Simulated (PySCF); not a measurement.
Species: C₄H₁₀FNSi₂.
SMILES with atom numbers: `[F:1][SiH2:2][N:3]1[CH2:4][SiH2:5][C:6]12[CH2:7][CH2:8]2`

NICS is the negative of the GIAO shielding at a point without a nucleus: at the ring centre (0) and 1 Å above and below it (1); zz is the component along the ring normal. Level: GIAO PBE0/pcSseg-1 (PySCF, non-relativistic, gas phase) on the GFN2-xTB geometry, one conformer.

Rings: 1. N3–C4–Si5–C6; 2. C6–C7–C8.

```tsv
set	NICS(0)	NICS(1), two faces	NICS(1)zz, two faces
P	-40.6	-9.3 / -7.5	-23.1 / -19.1
Q	-0.4	1.0 / 0.9	5.5 / 4.8
```

Which set (ppm) belongs to which ring?

P = 2, Q = 1.
- 1 (4-membered ring with N and Si; formal bonds all single): mean NICS(1)zz 5.2 ppm, deshielded. C4, Si5, C6 have four or more neighbours, and the NICS criterion for π rings isn't applied.
- 2 (3-membered carbocycle; formal bonds all single): mean NICS(1)zz -21.1 ppm, shielded. C6, C7, C8 have four or more neighbours; no verdict on aromaticity is drawn.

How do the rings differ in shape?

```
ring            bond lengths (Å)  rms pucker (Å)  HOMA  nearest outside atom to a NICS(1) probe (Å)
   1  1.467, 1.915, 1.896, 1.444            0.02     –                                hydrogen 1.77
   2         1.501, 1.499, 1.502            0.00     –                                hydrogen 1.45
```

Hardware: one thread of an Arm Neoverse V1, on a shared host. Cost: 36 s, 0.82 GiB resident at most. This is the whole shielding run at PBE0/pcSseg-1, SCF included.

Conformer computed: `[F:1][SiH2:2][N:3]1[CH2:4][SiH2:5][C:6]12[CH2:7][CH2:8]2`: F1–Si2–N3–C4 35°.
